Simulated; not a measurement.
The gradient vanishes at this geometry of TiH4 (point group D4h).

```xyz
5

Ti     0.0000     0.0000     0.0000
H      1.7829     0.0000     0.0000
H      0.0000     1.7829     0.0000
H     -1.7829     0.0000     0.0000
H      0.0000    -1.7829     0.0000
```
Charge 0, spin multiplicity 1.

Q: Is this stationary point a minimum or a saddle point for PBE-D3(BJ)/def2-TZVP, restricted? Give the evidence from the Hessian.

A: Saddle of order 4, 6315i, 2119i, 1564i, 1564i cm⁻¹. Modes (cm⁻¹): 6315i, 2119i, 1564i, 1564i, 570, 1455 (the lowest ones). The lowest imaginary mode moves mainly H2, H3, H4, H5. Stepping along it and relaxing lowers the energy by 70.7 kcal/mol: the bonds are kept, in a shape that is tetrahedral (that point against this one: H–Ti 1.71 against 1.78 Å; sorted bond angles differing by up to 71°), and the point group is then Td (minimum). The finite-difference Hessian keeps the D3 coordination weights fixed. At the first point: An imaginary wavenumber of thousands of cm⁻¹ is too large for a motion of nuclei on one smooth surface; it usually comes from a determinant near an instability or a crossing of states.
